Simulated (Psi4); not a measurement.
H$_{2}$B$_{3}$Cl$_{3}$N$_{3}$ (SMILES ClB1[N]B(Cl)NB(Cl)N1), doublet, at a GFN2-xTB geometry.

The Psi4 input:
```
memory 2 GB

molecule {
0 2
  Cl    3.07597470   -0.77040127   -0.22727612
  B     1.43084333   -0.29369213   -0.10388484
  N     0.96159972    0.99837247   -0.03585883
  B    -0.34415575    1.42193598    0.06336139
  Cl   -0.87855374    3.05185431    0.14533252
  N    -1.33340479    0.36585973    0.09942782
  B    -0.95919836   -0.99587928    0.03576928
  Cl   -2.15816795   -2.24069894    0.08047982
  N     0.41266650   -1.32180818   -0.06509275
  H    -2.30512899    0.63343657    0.17191337
  H     0.71435169   -2.28504715   -0.11259200
}

set basis sto-3g
set reference uhf

energy('ccsd')
print_variables()
```

What does this run give for the MP2 correlation energy, SCF-reference <S^2>, coupled-cluster correlation energy (without the perturbative part), nuclear repulsion energy, total energy?


```
Item                                                                       Result
------------------------------------------------------------------  -------------
MP2 correlation energy                                                 -0.2669 Eh
SCF-reference <S^2>                                                         0.762
coupled-cluster correlation energy (without the perturbative part)     -0.3174 Eh
nuclear repulsion energy                                              588.9976 Eh
total energy                                                        -1599.9674 Eh
```

These values belong to the state on which the SCF converged, which isn't shown to be the lowest.
